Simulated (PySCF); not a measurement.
Intended: CH4S2Se, singlet, geometry from GFN2-xTB, PBE0/6-31G in PySCF.

The PySCF input:
```python
from pyscf import gto, scf, dft

mol = gto.M(
    atom='''
Se   -0.04464889    0.14987586    0.83221974
S     0.47194594    1.92955598   -0.34318222
H     1.77698177    1.95554122   -0.06651005
S     0.28219110   -1.50369446   -0.54412764
C    -1.27423722   -1.53450376   -1.49573329
H    -2.10978524   -1.72927642   -0.83106882
H    -1.16871482   -2.34052744   -2.21362901
H    -1.40118867   -0.58827839   -2.01290547
''',
    basis='6-31g',
    verbose=4,
)

mf = dft.RKS(mol)
mf = mf.define_xc_('0.25*HF + 0.75*PBE, PBE', xctype='GGA')
mf.kernel()
```

What the program printed (banner, timings and long lists left out):

```
PySCF version 2.14.0

[INPUT] verbose = 4
[INPUT] num. atoms = 8
[INPUT] num. electrons = 76
[INPUT] charge = 0
[INPUT] spin (= nelec alpha-beta = 2S) = 0
[INPUT] symmetry False subgroup None
[INPUT] Mole.unit = angstrom
[INPUT] Symbol           X                Y                Z      unit          X                Y                Z       unit  Magmom
[INPUT]  1 Se    -0.044648890000   0.149875860000   0.832219740000 AA   -0.084374173866   0.283224328084   1.572667384057 Bohr   0.0
[INPUT]  2 S      0.471945940000   1.929555980000  -0.343182220000 AA    0.891848572200   3.646332344217  -0.648520406620 Bohr   0.0
[INPUT]  3 H      1.776981770000   1.955541220000  -0.066510050000 AA    3.358008873645   3.695437331098  -0.125685779031 Bohr   0.0
[INPUT]  4 S      0.282191100000  -1.503694460000  -0.544127640000 AA    0.533263893790  -2.841570704426  -1.028252216406 Bohr   0.0
[INPUT]  5 C     -1.274237220000  -1.534503760000  -1.495733290000 AA   -2.407959363527  -2.899791843515  -2.826526273495 Bohr   0.0
[INPUT]  6 H     -2.109785240000  -1.729276420000  -0.831068820000 AA   -3.986916285250  -3.267858827468  -1.570492460465 Bohr   0.0
[INPUT]  7 H     -1.168714820000  -2.340527440000  -2.213629010000 AA   -2.208550927520  -4.422955848629  -4.183152570292 Bohr   0.0
[INPUT]  8 H     -1.401188670000  -0.588278390000  -2.012905470000 AA   -2.647862835144  -1.111685042100  -3.803840052939 Bohr   0.0

nuclear repulsion = 435.613115586594
number of shells = 38
number of NR pGTOs = 220
number of NR cGTOs = 70
basis = 6-31g
ecp = {}

******** <class 'pyscf.dft.rks.RKS'> ********
method = RKS
initial guess = minao
damping factor = 0
level_shift factor = 0
DIIS = <class 'pyscf.scf.diis.CDIIS'>
diis_start_cycle = 1
diis_space = 8
diis_damp = 0
SCF conv_tol = 1e-09
SCF conv_tol_grad = None
SCF max_cycles = 50
direct_scf = True
direct_scf_tol = 1e-13
XC library pyscf.dft.libxc version 7.1.2
    S. Lehtola, C. Steigemann, M. J. T. Oliveira, and M. A. L. Marques,  SoftwareX 7, 1–5 (2018)
XC functionals = LDA,VWN
    P. A. M. Dirac,  Math. Proc. Cambridge Philos. Soc. 26, 376 (1930)
    F. Bloch,  Z. Phys. 57, 545 (1929)
    S. H. Vosko, L. Wilk, and M. Nusair,  Can. J. Phys. 58, 1200 (1980)
radial grids:
    Treutler-Ahlrichs [JCP 102, 346 (1995); DOI:10.1063/1.469408] (M4) radial grids

becke partition: Becke, JCP 88, 2547 (1988); DOI:10.1063/1.454033
pruning grids: <function nwchem_prune>
grids dens level: 3
symmetrized grids: False
atomic radii adjust function: <function treutler_atomic_radii_adjust>
small_rho_cutoff = 0
Set gradient conv threshold to 3.16228e-05
Initial guess from minao.
tot grids = 111536
init E= -3201.33615160723
  HOMO = -0.14194528420015  LUMO = 0.00387719667982944  gap/eV = 3.96803
cycle= 1 E= -3201.85573263818  delta_E= -0.52  |g|= 0.788  |ddm|= 3.45
  HOMO = -0.181038826872914  LUMO = -0.0742525736091491  gap/eV = 2.90580
cycle= 2 E= -3201.83510082856  delta_E= 0.0206  |g|= 0.801  |ddm|= 1.47
  HOMO = -0.141733889230144  LUMO = -0.0201201416208758  gap/eV = 3.30928
cycle= 3 E= -3201.90276331829  delta_E= -0.0677  |g|= 0.184  |ddm|=  1.1
  HOMO = -0.151370273349027  LUMO = -0.026327532099593  gap/eV = 3.40259
cycle= 4 E= -3201.9155399826  delta_E= -0.0128  |g|= 0.0248  |ddm|= 0.403
  HOMO = -0.154885386089489  LUMO = -0.0283724179327063  gap/eV = 3.44259
cycle= 5 E= -3201.91571051009  delta_E= -0.000171  |g|= 0.0133  |ddm|= 0.0696
  HOMO = -0.153814377362631  LUMO = -0.027865207479858  gap/eV = 3.42725
cycle= 6 E= -3201.91576337494  delta_E= -5.29e-05  |g|= 0.00502  |ddm|= 0.0316
  HOMO = -0.153842193738962  LUMO = -0.0275741757072328  gap/eV = 3.43593
cycle= 7 E= -3201.91577231961  delta_E= -8.94e-06  |g|= 0.00145  |ddm|= 0.0133
  HOMO = -0.153808864100689  LUMO = -0.027626751617492  gap/eV = 3.43359
cycle= 8 E= -3201.91577301031  delta_E= -6.91e-07  |g|= 0.000513  |ddm|= 0.00355
  HOMO = -0.153841007653659  LUMO = -0.0276475165860153  gap/eV = 3.43390
cycle= 9 E= -3201.91577311055  delta_E= -1e-07  |g|= 5.86e-05  |ddm|= 0.00113
  HOMO = -0.153833742805099  LUMO = -0.0276437196152783  gap/eV = 3.43381
cycle= 10 E= -3201.91577311222  delta_E= -1.66e-09  |g|= 7.67e-06  |ddm|= 0.000232
  HOMO = -0.153833162485363  LUMO = -0.0276427216082089  gap/eV = 3.43382
cycle= 11 E= -3201.91577311226  delta_E= -4.23e-11  |g|= 1.86e-06  |ddm|= 3.96e-05
  HOMO = -0.153833617526017  LUMO = -0.0276433372466878  gap/eV = 3.43381
Extra cycle  E= -3201.91577311225  delta_E= 1e-11  |g|= 2.17e-06  |ddm|= 1.25e-05
converged SCF energy = -3201.91577311225
```

### Question
What went wrong, and how is it mended?

### Answer
The hybrid was given through define_xc_ with an HF term. The run ends without an error, but the exact-exchange term is dropped: -3201.91577 Eh against -3237.35879 Eh for the correct input. Mend: mf.xc = 'pbe0'.
```diff
 mf = dft.RKS(mol)
-mf = mf.define_xc_('0.25*HF + 0.75*PBE, PBE', xctype='GGA')
+mf.xc = 'pbe0'
 mf.kernel()
```
